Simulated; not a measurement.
Input:

```yaml
crystal:
  periodic: [false, false, false]
  atoms:
    - { symbol: Sn, position_ang: [-0.8352, -0.0992, -0.0935] }
    - { symbol: F, position_ang: [0.8171, 0.4557, 1.452] }
    - { symbol: "N", position_ang: [0.9642, -0.3679, -0.7938] }
    - { symbol: H, position_ang: [1.3196, 0.0994, 0.4122] }
    - { symbol: H, position_ang: [-2.042, 1.1836, -0.0969] }
    - { symbol: H, position_ang: [-1.5025, -1.448, 0.7102] }
    - { symbol: H, position_ang: [1.2787, 0.1764, -1.5903] }
basis:
  gaussian: { orbitals: def2-mTZVP }
hamiltonian:
  xc: r2scan
relax:
  f_tol: 0.15
  max_steps: 25
  restrain:
    - { distance: [3, 1], at: 0.88, k: 30.0 }
    - { distance: [0, 1], at: 3.26, k: 30.0 }
    - { distance: [3, 2], at: 2.32, k: 30.0 }
output:
  orbitals: {}
```

Run as:

```bash
$ dft run input.yaml --threads 2 --pin off --max-ram 3072MiB --backend cpu --events-out ev --progress --plain --runs-dir out
```

Hardware: 2 threads of Arm Neoverse V2, on a shared host.

Q: Roughly how long does this run take, and how much memory?

A: 22 s, with a peak of 0.16 GiB, for 11 ionic steps.
